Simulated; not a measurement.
`OBOCF` + `[NH2][GaH2]` → `OB[NH][GaH2]` + `OCF`  (ligand exchange at a B–O bond)

Gas-phase electronic energies from the program, PBE0-D4/def2-TZVP geometries. CCSD(T)/CBS adds triple-zeta CCSD(T) − MP2 to the extrapolated MP2 energy (def2 sets, frozen cores). Functionals use def2-TZVPP. B3LYP here is the variant with VWN-RPA as its local correlation; programs differ in this. HSE06 is defined as in plane-wave codes. For Ga outer-core shells are correlated without core-valence functions, which leaves a few kJ/mol of doubt a bond. Scalar relativity is left out up to krypton. One conformer a species, not always the lowest. Close contacts that the SMILES don't draw, and that count in the energies: Ga···O 2.21 Å in `OB[NH][GaH2]`.

```
          level  ΔE (kJ/mol)
        BLYP-D4         39.2
        PBE0-D4         28.0
     r2SCAN0-D4         27.8
       HSE06-D4         28.1
        ωB97X-V         30.5
          B3LYP         40.3
CCSD/def2-TZVPP         28.4
 MP2/def2-QZVPP         28.4
```

What does CCSD(T)/CBS give? (Best estimate.)

Computed: +30.2 kJ/mol. The listed levels differ from it by 9.0, -2.2, -2.4, -2.1, 0.3, 10.1, -1.8, -1.8 kJ/mol.

Largest T1 diagnostic among the species: 0.014.

Leaving LDA and LC-ωPBE aside and taking each functional with its dispersion term where it has one, the values, not all of them listed here, spread over 13.3 kJ/mol, from PBE-QIDH to BLYP-D4. LDA lies −7.4 kJ/mol from PBE without D4. The D4 term adds −4.6 kJ/mol with B3LYP and −2.3 kJ/mol with PBE0; it sums over pairs of atoms, weighted by their polarisabilities, and B3LYP, whose exchange is more repulsive, gets the larger term. From BLYP to BHLYP (50 % exact exchange), in def2-TZVPP and without D4, ΔE moves by −8.5 kJ/mol.

CCSD(T)/CBS has its own doubt, a few kJ/mol and more with outer-core shells, so smaller differences from it don't rank the levels.

Wall times of runs on species here (6 to 9 atoms): HSE06-D4/def2-TZVPP single point, 1 s on 2 threads; PBE0-D4/def2-TZVPP single point (4 runs), 0.45 to 4 s each on 2 to 4 threads; r2SCAN0-D4/def2-TZVPP single point (4 runs), 0.7 to 7.5 s each on 2 to 4 threads; PBE0-D4/def2-TZVP relaxation (4 runs), 2.3 to 38 s each on 2 to 4 threads; CCSD(T)/def2-QZVPP single point, 34 s on 4 threads; PBE0-D4/def2-TZVP vibrational analysis (4 runs), 11 s to 2.4 min each on 2 to 4 threads. They ran on AMD EPYC 9R45 or Arm Neoverse V2 (where recorded). Some hosts were shared, so the times are rough. The program was a development build.
